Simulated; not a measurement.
All-electron atom: neutral cobalt in [Ne] 3s2 3p5 3d7 4s2 4p1 (not the ground configuration).

All-electron calculation, non-relativistic Kohn-Sham, OLYP, spin-polarised, spherical densities, point nucleus; open shells are filled with parallel spins first. Program: a radial shooting solver on a logarithmic mesh with Libxc functionals.

Energy parts (hartree):
| part | energy |
|---|---|
| total | -1380.67012 |
| kinetic | 1379.72127 |
| electron-nucleus | -3282.89422 |
| Hartree | 581.66088 |
| exchange-correlation | -59.15804 |

Orbitals (lengths in bohr, moments of r in powers of bohr):
| orbital | occ. | eigenvalue (hartree) | <1/r> |
|---|---|---|---|
| 1s up | 1 | -276.6530 | 26.51 |
| 1s down | 1 | -276.6326 | 26.51 |
| 2s up | 1 | -32.90560 | 5.708 |
| 2s down | 1 | -32.81919 | 5.719 |
| 2p up | 3 | -28.63789 | 5.664 |
| 2p down | 3 | -28.56144 | 5.672 |
| 3s up | 1 | -4.09191 | 1.826 |
| 3s down | 1 | -3.88788 | 1.810 |
| 3p up | 3 | -2.80379 | 1.707 |
| 3p down | 2 | -2.60210 | 1.687 |
| 3d up | 5 | -0.67637 | 1.394 |
| 3d down | 2 | -0.49274 | 1.345 |
| 4s up | 1 | -0.29025 | 0.4992 |
| 4s down | 1 | -0.24453 | 0.4779 |
| 4p up | 1 | -0.10046 | 0.3682 |
| 4p down | 0 | -0.07352 | 0.3243 |

The highest occupied level is 4p up at -2.734 eV. The electron density at the nucleus is 1.338e+04 e/bohr^3. Virial ratio -V/T = 2.00069. The spin density at the nucleus is -0.140 e/bohr^3 (1s -0.739, 2s -1.929, 3s 1.820, 4s 0.709), a Fermi contact field of -7.35 T. Spin moment in Bohr magnetons: 5. Summed over all electrons, <r^2> = 45.75 bohr^2, which gives a Langevin (diamagnetic) susceptibility term of -36.2 x 10^-6 cm^3/mol. The density falls to 0.001 e/bohr^3 at r = 4.62 bohr.

Run on one thread of a shared host, so times are rough (Arm Neoverse N1): 0.21 s of CPU time, 0.21 s wall, 14 iterations on 2669 mesh points.
